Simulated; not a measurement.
Reaction (cleavage of the Ge–Si bond): `NC[SiH2][GeH3]` + `CBS` → `CB[S][GeH3]` + `NC[SiH3]`

Gas-phase electronic energies from the program, PBE0-D4/def2-TZVP geometries. CCSD(T)/CBS is the MP2 limit (def2-TZVPP, def2-QZVPP) plus CCSD(T) − MP2 in def2-TZVPP, frozen cores. DFT in def2-TZVPP. B3LYP here is the variant with VWN-RPA as its local correlation; programs differ in this. For Ge outer-core shells are correlated without core-valence functions, which leaves a few kJ/mol of doubt a bond. Scalar relativity is left out up to krypton. Each species was taken in one conformer, which may not be the lowest.

```csv
level,ΔE (kJ/mol),difference from CCSD(T)/CBS
PBE-D4,-15.3,7.5
PBE0-D4,-18.2,4.6
B3LYP-D4,-22.6,0.2
ωB97X-V,-23.6,-0.8
ωB97M-V,-24.3,-1.5
B2PLYP,-26.3,-3.5
PBE,-15.9,6.9
r2SCAN,-21.2,1.6
HF/def2-TZVPP,-37.3,-14.5
CCSD/def2-TZVPP,-24.1,-1.3
CCSD(T)/def2-TZVPP,-24.0,-1.2
HF/def2-QZVPP,-37.6,-14.8
MP2/def2-QZVPP,-29.5,-6.7
SCS-MP2/def2-QZVPP,-31.4,-8.6
HF/CBS(def2),-37.6,-14.8
CCSD/CBS(def2),-22.9,-0.1
CCSD(T)/CBS,-22.8,0
```

Largest T1 diagnostic among the species: 0.013.

In def2-TZVPP, CCSD(T) changes the Hartree–Fock value by +13.3 kJ/mol (the triples alone add +0.2 kJ/mol) and MP2 changes it by +7.2 kJ/mol. From PBE to PBE0 (25 % exact exchange), in def2-TZVPP and without D4, ΔE moves by −3.0 kJ/mol.

CCSD(T)/CBS has its own doubt, a few kJ/mol and more with outer-core shells, so smaller differences from it don't rank the levels.

Wall-clock times of runs on species here (8 to 13 atoms): PBE-D4/def2-TZVPP single point (4 runs), 1.8 to 3.2 s each on 2 to 4 threads; PBE0-D4/def2-TZVP vibrational analysis (2 runs), 62 to 81 s each on 2 threads. They ran on various Arm Neoverse and Intel Xeon processors (where recorded). Some hosts were shared, so the times are rough. The program was a development build.
